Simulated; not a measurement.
Species: Og. Configuration: [Rn] 5f14 6d10 7s2 7p6 (a chosen configuration; the ground configuration is not known). Calculated with a radial shooting solver on a logarithmic mesh with Libxc functionals: scalar-relativistic Kohn-Sham, PBE, spin-polarised, spherical densities, finite nucleus; Fermi nuclear charge, rms radius 6.14 fm (estimated from 0.836 A^(1/3) + 0.57 fm).

Normalised radial functions P(r) = r R(r), r in bohr:

```
   r/bohr * 7s (the largest magnitude, 0.864, reaches the edge; | marks zero)
0.0005825                             | *
0.0009413                             |  *
 0.001509                             |  *
 0.002419                             |  *
 0.003879                             |  *
 0.006219                             | *
  0.00997                            *|
  0.01598                          *  |
  0.02583                         *   |
  0.04141                             |*
  0.06639                             |     *
   0.1064                             *
   0.1706                     *       |
   0.2736                             |      *
   0.4386                             | *
   0.7088              *              |
    1.136                             |              *
    1.822                             |                          *
    2.921                             |         *
    4.682                             |*
    7.507                             *
```

7s: eigenvalue -27.767 eV, 6 radial nodes at r = 0.00875, 0.0398, 0.105, 0.226, 0.453, 0.937 bohr, <r> = 1.79 bohr, 90 % of the charge inside 2.55 bohr.

Run time: the run behind this took 0.48 s of wall time on one thread of Arm Neoverse N1. The host was shared with other jobs, which can slow a run.
